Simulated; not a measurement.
Values are calculated unless marked as measured or tabulated.
The uranium ion U2+, 90 electrons, occupied as [Rn] 5f4.

Level of theory: scalar-relativistic Kohn-Sham, SCAN, spin-polarised, spherical densities, finite nucleus; open shells are filled with parallel spins first (spin-orbit coupling, left out, can overturn this in heavy ions); meta-GGA in the generalised Kohn-Sham scheme; Fermi nuclear charge, rms radius 5.8571 fm (a radial shooting solver on a logarithmic mesh with Libxc functionals).

Energy parts (hartree):
| part | energy |
|---|---|
| total | -27965.0591 |
| kinetic | 32844.0679 |
| electron-nucleus | -70717.7382 |
| Hartree | 10381.8881 |
| exchange-correlation | -473.2770 |

Orbitals (lengths in bohr, moments of r in powers of bohr; r(90%) holds 90 % of the orbital's charge):
\begin{tabular}{lrrrrrr}
orbital & occ. & eigenvalue (hartree) & <r^2> & r(90%) & <1/r> & <r^4> \\ \hline
1s down & 1 & -4264.925 & 0.0002620 & 0.0253 & 122.6 & 1.962e-07 \\
1s up & 1 & -4264.925 & 0.0002620 & 0.0253 & 122.6 & 1.962e-07 \\
2s up & 1 & -799.0752 & 0.003910 & 0.0895 & 28.92 & 0.00002683 \\
2s down & 1 & -799.0745 & 0.003910 & 0.0895 & 28.92 & 0.00002683 \\
2p up & 3 & -664.2083 & 0.003496 & 0.0874 & 24.16 & 0.00002442 \\
2p down & 3 & -664.2078 & 0.003496 & 0.0874 & 24.16 & 0.00002442 \\
3s up & 1 & -202.5813 & 0.02502 & 0.217 & 10.67 & 0.0009449 \\
3s down & 1 & -202.5705 & 0.02502 & 0.217 & 10.67 & 0.0009448 \\
3p up & 3 & -164.9764 & 0.02684 & 0.227 & 9.325 & 0.001128 \\
3p down & 3 & -164.9642 & 0.02684 & 0.227 & 9.325 & 0.001128 \\
3d up & 5 & -132.1577 & 0.02239 & 0.214 & 8.643 & 0.0008741 \\
3d down & 5 & -132.1471 & 0.02239 & 0.214 & 8.643 & 0.0008740 \\
4s up & 1 & -52.15978 & 0.1156 & 0.457 & 4.648 & 0.01909 \\
4s down & 1 & -52.15052 & 0.1156 & 0.457 & 4.648 & 0.01909 \\
4p up & 3 & -39.82677 & 0.1347 & 0.497 & 4.097 & 0.02647 \\
4p down & 3 & -39.81806 & 0.1347 & 0.497 & 4.097 & 0.02647 \\
4d up & 5 & -27.32572 & 0.1474 & 0.529 & 3.699 & 0.03344 \\
4d down & 5 & -27.31517 & 0.1473 & 0.529 & 3.699 & 0.03343 \\
4f up & 7 & -14.12408 & 0.1474 & 0.550 & 3.351 & 0.03888 \\
4f down & 7 & -14.10764 & 0.1473 & 0.549 & 3.352 & 0.03878 \\
5s up & 1 & -11.85566 & 0.4994 & 0.943 & 2.085 & 0.3492 \\
5s down & 1 & -11.82671 & 0.4989 & 0.942 & 2.087 & 0.3488 \\
5p up & 3 & -8.06519 & 0.6344 & 1.07 & 1.802 & 0.5747 \\
5p down & 3 & -8.02321 & 0.6333 & 1.07 & 1.806 & 0.5741 \\
5d up & 5 & -4.03563 & 0.8916 & 1.29 & 1.492 & 1.205 \\
5d down & 5 & -3.96874 & 0.8909 & 1.29 & 1.496 & 1.214 \\
6s up & 1 & -2.15906 & 2.467 & 2.11 & 0.8839 & 8.776 \\
6s down & 1 & -2.12321 & 2.532 & 2.15 & 0.8724 & 9.279 \\
6p up & 3 & -1.27625 & 3.800 & 2.65 & 0.6981 & 21.42 \\
6p down & 3 & -1.23918 & 3.818 & 2.66 & 0.6961 & 21.65 \\
5f up & 4 & -0.51629 & 2.873 & 2.50 & 0.8877 & 18.62 \\
\end{tabular}

The highest occupied level is 5f up at -14.049 eV. For comparison, the ionisation energy in NIST's Atomic Spectra Database is 19.8 eV (measured). In exact Kohn-Sham theory the highest level is minus the ionisation energy, but local and semilocal functionals leave it too shallow, through self-interaction and a potential that decays too fast; potentials with the right tail come closer. Summed over all electrons, <r^2> = 58.10 bohr^2, which gives a Langevin (diamagnetic) susceptibility term of -46 x 10^-6 cm^3/mol. The density falls to 0.001 e/bohr^3 at r = 3.81 bohr. The electron density at the nucleus is 6.763e+06 e/bohr^3 (large components only).

Empty levels of this run are not shown, since the potential may be unsettled where no density lies.

Run time: the run behind this took 0.38 s of wall time on one thread (processor not recorded).
